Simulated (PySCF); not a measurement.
# A survey of 17O NMR shifts

PySCF 2.14 calculation with shielding tensors at PBE0/pcSseg-1 (GIAO) and geometry: GFN2-xTB; single conformer, in vacuum, relativity neglected, rapidly exchanging positions averaged.

Shieldings were converted by a linear fit to measured shifts: 17O: δ = 266.70 − 0.911σ (rms 10.7 ppm, 155 shifts, 12.2 ppm with the 3 outliers that the fit left out vs liquid water, solution or neat liquid). A few per cent of atoms miss by over 2 rms, more outside the fitted compound classes.

Task: Give the 17O shifts of `PCP1CCOCC1`, `C/C=C/[P@@H](=O)CPC`, `C=CO[Si@H](Cl)C[SiH2]Cl`, `CO[SiH2]OCOC(=O)O[SiH3]`, `O=[S@@]1CC[C@@H](CC(F)(F)F)C1`.

Result: 
```csv
compound,environment,δ (ppm)
PCP1CCOCC1,ether oxygen,8.6
C/C=C/[P@@H](=O)CPC,P=O oxygen,27.6
C=CO[Si@H](Cl)C[SiH2]Cl,"oxygen bonded to C, Si",90.3
[CH3:1][O:2][SiH2:3][O:4][CH2:5][O:6][C:7](=[O:8])[O:9][SiH3:10],O8: ester carbonyl oxygen,242.5
[CH3:1][O:2][SiH2:3][O:4][CH2:5][O:6][C:7](=[O:8])[O:9][SiH3:10],O6: ester alkoxy oxygen,157.4
[CH3:1][O:2][SiH2:3][O:4][CH2:5][O:6][C:7](=[O:8])[O:9][SiH3:10],"O9: oxygen bonded to C, Si",96.4
[CH3:1][O:2][SiH2:3][O:4][CH2:5][O:6][C:7](=[O:8])[O:9][SiH3:10],"O4: oxygen bonded to C, Si",31.7
[CH3:1][O:2][SiH2:3][O:4][CH2:5][O:6][C:7](=[O:8])[O:9][SiH3:10],"O2: oxygen bonded to C, Si",-12.4
O=[S@@]1CC[C@@H](CC(F)(F)F)C1,S=O oxygen,32.3
```

Cost: 5 timed runs behind this (PBE0/pcSseg-1 NMR shielding; inputs of 16 to 20 atoms) took 36 s to 2.8 min of wall time each (median 65 s), on one thread of various AMD EPYC, Arm Neoverse and Intel Xeon processors. The hosts were shared with other jobs.
